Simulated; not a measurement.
Values are calculated unless marked as measured or tabulated.
Species: the neodymium ion Nd13+. Configuration: [Kr] 4d10 6s1 (not the ground configuration). Code: a radial shooting solver on a logarithmic mesh with Libxc functionals. Model: Dirac Kohn-Sham, BLYP, spin-unpolarised, spherical densities, finite nucleus; Fermi nuclear charge, rms radius 4.9123 fm.

Unscreened Slater integrals over Kohn-Sham orbitals (hartree). Large and small components are both included. Empty in this configuration: 5s1/2.

| integral | value |
|---|---|
| F0(6s1/2,6s1/2) | 0.43852 |
| F0(6s1/2,4d5/2) | 0.57091 |
| G2(6s1/2,4d5/2) | 0.031562 |
| F0(6s1/2,4d3/2) | 0.57171 |
| G2(6s1/2,4d3/2) | 0.031206 |
| F0(6s1/2,4p3/2) | 0.57456 |
| G1(6s1/2,4p3/2) | 0.026677 |
| F0(6s1/2,5s1/2) | 0.51945 |
| G0(6s1/2,5s1/2) | 0.037126 |
| F0(4d5/2,4d5/2) | 1.3418 |
| F2(4d5/2,4d5/2) | 0.68768 |
| F4(4d5/2,4d5/2) | 0.46320 |
| F0(4d5/2,4d3/2) | 1.3498 |
| F2(4d5/2,4d3/2) | 0.69119 |
| G2(4d5/2,4d3/2) | 0.68994 |
| G4(4d5/2,4d3/2) | 0.46475 |
| F0(4d5/2,4p3/2) | 1.3774 |
| F2(4d5/2,4p3/2) | 0.71130 |
| G1(4d5/2,4p3/2) | 0.90060 |
| G3(4d5/2,4p3/2) | 0.56782 |
| F0(4d5/2,5s1/2) | 0.89391 |
| G2(4d5/2,5s1/2) | 0.10874 |
| F0(4d3/2,4d3/2) | 1.3579 |
| F2(4d3/2,4d3/2) | 0.69502 |
| F0(4d3/2,4p3/2) | 1.3860 |
| F2(4d3/2,4p3/2) | 0.71567 |
| G1(4d3/2,4p3/2) | 0.90385 |
| G3(4d3/2,4p3/2) | 0.57050 |
| F0(4d3/2,5s1/2) | 0.89597 |
| G2(4d3/2,5s1/2) | 0.10607 |
| F0(4p3/2,4p3/2) | 1.4179 |
| F2(4p3/2,4p3/2) | 0.74520 |
| F0(4p3/2,5s1/2) | 0.90336 |
| G1(4p3/2,5s1/2) | 0.084629 |
| F0(5s1/2,5s1/2) | 0.74780 |

The run behind this took 0.18 s on one thread (processor not recorded).
